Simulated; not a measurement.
Input (PBE/def2-SVP):

Input:
```yaml
crystal:
  periodic: [false, false, false]
  atoms:
    - {symbol: Br, position_ang: [-0.00000000, -0.00000000, -1.72518900]}
    - {symbol: H, position_ang: [0.00000000, 0.00000000, 0.00000000]}
    - {symbol: Br, position_ang: [0.00000000, 0.00000000, 1.72518900]}
basis:
  gaussian:
    orbitals: def2-SVP
hamiltonian:
  xc: {name: PBE}
total_charge: -1
output: {forces: true}
```

Output:

```
Functional definition: PBE
integrals: 0.02 GiB planned
748 factors; their error is unknown
mean field: 0.13 GiB planned
mean field evaluation 1: about -140073.4257 eV, gradient 2.1e1 eV
mean field evaluation 2: about -140073.4124 eV, gradient 2.0e1 eV
mean field evaluation 4: about -140073.8106 eV, gradient 2.6e-1 eV
mean field evaluation 8: about -140073.7074 eV, gradient 1.9e-3 eV
mean field -140073.70742386 eV, -5147.6138024578 hartree, gradient 2.7e-6 eV, S^2 0.000000; 0 other end points of the search recorded, 0 dependent functions left out
the calculation of the forces begins
reference -140073.70744965 eV, -5147.6138034058 hartree; 36, 36 occupied and 33, 33 virtual orbitals, 748 factors
Total energy: -140073.70744965 eV, -5147.6138034058 hartree
Atom 0 at    -0.000000    -0.000000    -1.725189 Å, force    -0.000000     0.000000    -0.087942 eV/Å
Atom 1 at     0.000000     0.000000     0.000000 Å, force     0.000000    -0.000000     0.000000 eV/Å
Atom 2 at     0.000000     0.000000     1.725189 Å, force    -0.000000     0.000000     0.087942 eV/Å
Dipole moment:     0.000000    -0.000000     0.000000 e Å
```

The dipole moment of an ion depends on the origin.

The geometry given is a B3LYP-D3(BJ)/def2-TZVP minimum.
